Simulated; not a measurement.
One change: `[CH3][InH]/[CH]=C\F` becomes `F/C=C/[S][AlH2]`.

PBE0-D4/def2-TZVP geometries, multiplicity 1. Each molecule was computed in one conformer, which needn't be the lowest.

Elements past krypton have def2 core potentials.

```json
{"property": "LUMO energy (PBE0/def2-TZVPP) / eV", "`[CH3][InH]/[CH]=C\\F`": "-1.55"}
{"property": "HOMO energy (ωB97M-V/def2-TZVPP) / eV", "`[CH3][InH]/[CH]=C\\F`": "-9.73"}
{"property": "HOMO energy (PBE/def2-TZVPP) / eV", "`[CH3][InH]/[CH]=C\\F`": "-6.39"}
{"property": "LUMO energy (B3LYP/def2-TZVPP) / eV", "`[CH3][InH]/[CH]=C\\F`": "-1.83"}
{"property": "size of the dipole moment (ωB97M-V/def2-TZVPP) / D", "`[CH3][InH]/[CH]=C\\F`": "0.67"}
{"property": "size of the dipole moment (PBE/def2-TZVPP) / D", "`[CH3][InH]/[CH]=C\\F`": "0.57"}
```

Question: What does the change do to each property? (An estimate is asked.)

Answer: Computed: 
```json
{"property": "LUMO energy (PBE0/def2-TZVPP) / eV", "`F/C=C/[S][AlH2]`": "-1.27", "shift": "0.28"}
{"property": "HOMO energy (ωB97M-V/def2-TZVPP) / eV", "`F/C=C/[S][AlH2]`": "-9.32", "shift": "0.41"}
{"property": "HOMO energy (PBE/def2-TZVPP) / eV", "`F/C=C/[S][AlH2]`": "-5.98", "shift": "0.41"}
{"property": "LUMO energy (B3LYP/def2-TZVPP) / eV", "`F/C=C/[S][AlH2]`": "-1.47", "shift": "0.36"}
{"property": "size of the dipole moment (ωB97M-V/def2-TZVPP) / D", "`F/C=C/[S][AlH2]`": "0.72", "shift": "0.05"}
{"property": "size of the dipole moment (PBE/def2-TZVPP) / D", "`F/C=C/[S][AlH2]`": "0.80", "shift": "0.23"}
```

With PBE0 the HOMO rises by 0.38 eV and the LUMO rises by 0.28 eV, so the gap narrows by about 0.10 eV. PBE moves the HOMO by 0.41 eV and ωB97M-V by 0.41 eV. Dipoles are sizes alone; their direction can turn.

B3LYP here is the variant with VWN-RPA as its local correlation; programs differ in this.

Positive LUMOs are unbound, so they and the gaps depend on the basis.

Wall times of runs on species here (9 to 11 atoms): PBE0-D4/def2-TZVPP single point (2 runs), 2.8 to 4.2 s each; B97M-V/def2-TZVPP single point, 12 s; wB97M-V/def2-TZVPP single point (2 runs), 10 to 14 s each; PBE0-D4/def2-TZVP relaxation (2 runs), 31 s to 2.5 min each; PBE0-D4/def2-TZVP vibrational analysis, 3.4 min. They ran on 4 threads of Arm Neoverse V1. The hosts were shared with other jobs. The program was a development build.
